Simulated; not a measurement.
Gas-phase electronic energies from the program, PBE0-D4/def2-TZVP geometries. CBS: MP2 limit from def2 TZ/QZ plus the TZ coupled-cluster correction, frozen cores. This one scheme is used for every species. Functionals use def2-TZVPP. B3LYP here is the variant with VWN-RPA as its local correlation; programs differ in this. def2 core potentials past Kr. For Sb outer-core shells are correlated without core-valence functions, which leaves a few kJ/mol of doubt a bond. Each species was taken in one conformer, which may not be the lowest.

`C[CH2][SbH][SiH3]` + ethanol → `CC[O][SbH][SiH3]` + ethane  (ligand exchange at the Sb–C bond)

```
         level  ΔE (eV)
        PBE-D4    -0.23
         B3LYP    -0.33
 HF/def2-TZVPP    -0.30
CCSD/CBS(def2)    -0.21
```

Q: What does CCSD(T)/CBS give? (Estimate.)

A: the program gave: -0.21 eV. The listed levels differ from it by -0.02, -0.12, -0.09, 0.00 eV.

Largest T1 diagnostic among the species: 0.014.

From PBE to PBE0 (25 % exact exchange), in def2-TZVPP and without D4, ΔE moves by +0.06 eV. In def2-TZVPP, CCSD(T) changes the Hartree–Fock value by +0.13 eV (the triples alone add +0.00 eV) and MP2 changes it by +0.16 eV.

CCSD(T)/CBS has its own doubt, a few kJ/mol and more with outer-core shells, so smaller differences from it don't rank the levels.

Wall-clock times of runs on species here (8 to 14 atoms): PBE-D4/def2-TZVPP single point (4 runs), 0.75 to 2.5 s each on 2 to 4 threads, plus one NVIDIA H100 GPU for one of the runs; PBE0-D4/def2-TZVP vibrational analysis (3 runs), 20 s to 3.1 min each on 2 to 4 threads. They ran on AMD EPYC 7R13 or Arm Neoverse V2 (where recorded). Some hosts and some GPUs were shared with other jobs. The program was a development build.
